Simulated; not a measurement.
Born–Oppenheimer molecular dynamics of BF2HSi (5 atoms, charge 0, multiplicity 1). It goes on from the last frame of an earlier run, with new velocities.

All numbers below come from an electronic-structure code, RKS PBE0-D4/def2-SVP.

```yaml
ensemble: NVE (velocity Verlet)
time_step: 2 fs
steps_asked: 100
starting_velocities_drawn_for: 300 K
seed: 477455
```

First frame:

```xyz
5
Properties=species:S:1:pos:R:3
F -0.427 -0.947 2.057
B 0.048 -0.339 1.058
Si -0.395 0.428 -0.720
F 0.212 -0.659 -1.784
H 0.527 1.661 -0.707
```

Q: What does the run give?

A: The run went to its last step.

| Quantity | Value |
| --- | --- |
| steps done | 100 |
| time covered | 200 fs |
| mean temperature over the second half | 203 K |
| spread of the potential energy over the second half | 4.4 meV per atom |
| mean potential energy of the second half above the start | 7.9 meV per atom |

The conserved energy stayed within 0.91 meV per atom of its start (net change 0.25 meV per atom), so the integration is sound. A step of 2 fs is long for free X–H stretches (periods near 10 fs) and can bias their spread and the temperature. A run of 0.2 ps of so small a system gives no equilibrium averages.

Q: What happens to the structure?

A: The same pairs are bonded in the first frame and the last. Pairs count as bonded within 1.25 times the sum of covalent radii (0.12 Å more for H–H). Another seed would give other details.

Q: How do temperature and energy run in time?

A: 
| time (fs) | T (K) | potential energy less start (eV) | conserved less start (meV/atom) |
| --- | --- | --- | --- |
| 0.0 | 300 | 0.000 | 0.00 |
| 10.0 | 204 | 0.038 | 0.27 |
| 20.0 | 183 | 0.049 | 0.66 |
| 30.0 | 139 | 0.066 | 0.62 |
| 40.0 | 211 | 0.036 | 0.23 |
| 50.0 | 118 | 0.074 | 0.62 |
| 60.0 | 125 | 0.071 | 0.62 |
| 70.0 | 202 | 0.039 | 0.16 |
| 80.0 | 297 | 0.001 | -0.04 |
| 90.0 | 185 | 0.047 | 0.51 |
| 100.0 | 250 | 0.020 | 0.20 |
| 110.0 | 304 | -0.002 | -0.07 |
| 120.0 | 187 | 0.046 | 0.53 |
| 130.0 | 100 | 0.080 | 0.55 |
| 140.0 | 182 | 0.047 | 0.12 |
| 150.0 | 149 | 0.062 | 0.66 |
| 160.0 | 143 | 0.064 | 0.64 |
| 170.0 | 264 | 0.014 | 0.06 |
| 180.0 | 238 | 0.025 | 0.28 |
| 190.0 | 253 | 0.020 | 0.39 |
| 200.0 | 163 | 0.054 | 0.25 |

The run took 7.1 min on 1 CPU thread of a shared host.
